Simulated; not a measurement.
Coupled-cluster diagnostics for the cluster B₄Cl⁺.

Geometry of the singlet (r2SCAN-D4/def2-SVP):

Cartesian coordinates in Å:
```
B -0.028 0.044 0.020
B 0.094 -1.096 -1.091
B -0.296 1.200 1.002
B -0.042 2.137 2.266
Cl 0.272 -2.285 -2.198
```

Correlated methods freeze 9 core orbitals. Another isomer (singlet) lies 2.23 eV lower at PBE0-D4/def2-TZVP; other spin states weren't run for this one.

(1) Estimate the CCSD(T) correlation energy, the shares of MP2 and (T), T1 and the reference's ⟨S²⟩ for: charge 1, singlet, own geometry in def2-TZVPP; and the rough time on 4 threads of Intel Xeon 6975P-C on a shared host.

Results:

(1) 
```json
{"state": "charge 1, singlet, own geometry", "basis": "def2-TZVPP", "correlation (eV)": "-18.030", "MP2 share (%)": "70.8", "(T) share (%)": "17.5", "T1": "0.236", "⟨S²⟩ (pure)": "0.00 (0.00)", "wall time": "49 s", "remarks": "flagged by the program, large T1, restricted SCF unstable"}
```
Customary marks for T1 are 0.02 (closed shells), 0.045 (open shells) and about 0.05 (3d metals). T1 exceeds 0.02 in 1 of 1 rows and 0.045 in 1; the higher it lies, the less the single-reference result can be trusted.
